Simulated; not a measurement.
Reactions of `C=CBC=[Se]`.

Program: an electronic-structure code. Geometries: PBE0-D4/def2-TZVP. ΔE: electronic, gas phase. CCSD(T)/CBS is the MP2 limit (def2-TZVPP, def2-QZVPP) plus CCSD(T) − MP2 in def2-TZVPP, frozen cores. This one scheme is used for every species, atoms too. For atomizations the MP2-based limit and the directly extrapolated one differ by several kJ/mol either way, and by 10 to 25 for some Ge, Se and Sn compounds, so smaller differences from it don't rank the levels. Functionals use def2-TZVPP. Open shells (•) are unrestricted, without spin–orbit coupling. Spin–orbit coupling would lower the free atoms: a little for B, C; clearly for Se. Elements past krypton have def2 core potentials. For Br, I, Se, Te outer-core shells are correlated without core-valence functions, so the limit isn't a true one: a few kJ/mol of doubt a bond, and 10 to 20 or more in all where bonds break to atoms. Scalar relativity is left out up to krypton. Each species was taken in one conformer, which may not be the lowest.

```tsv
reaction	ωB97M-V (kJ/mol)	B2PLYP (kJ/mol)	ωB97X-V (kJ/mol)	HF/CBS(def2) (kJ/mol)	CCSD(T)/CBS(def2) (kJ/mol)
`C=CBC=[Se]` + HI → `C=CBI` + `C=[Se]`	-53	-57	-56	-69	-58
`C=CBC=[Se]` + H₂ → `BC=C` + `C=[Se]`	4	2	-1	-36	7
`C=CBC=[Se]` + HBr → `C=CBBr` + `C=[Se]`	-70	-72	-73	-88	-71
`C=CBC=[Se]` + `C[SiH3]` → `C=CBC[SiH3]` + `C=[Se]`	6	13	5	1	9
`C=CBC=[Se]` + CH₄ → `CBC=[Se]` + `C=C`	17	20	17	17	19
`C=CBC=[Se]` + HCl → `C=CBCl` + `C=[Se]`	-80	-81	-83	-99	-76
`C=CBC=[Se]` + H₂Te → `[Se]=C[TeH]` + `BC=C`	36	26	34	29	29
`C=CBC=[Se]` → B• + 3 C• + 5 H• + Se•	3921	3896	3910	2876	3917
```

Largest T1 diagnostic: 0.018, for `CBC=[Se]`.

Wall-clock times of runs on species here (2 to 14 atoms): PBE0-D4/def2-TZVPP single point (17 runs), 0.05 to 4.2 s each; MP2/def2-QZVPP single point (8 runs), 13 to 38 s each. They ran on 2 to 4 threads of various AMD EPYC, Arm Neoverse and Intel Xeon processors (where recorded). Some hosts were shared, and the program was a development build.
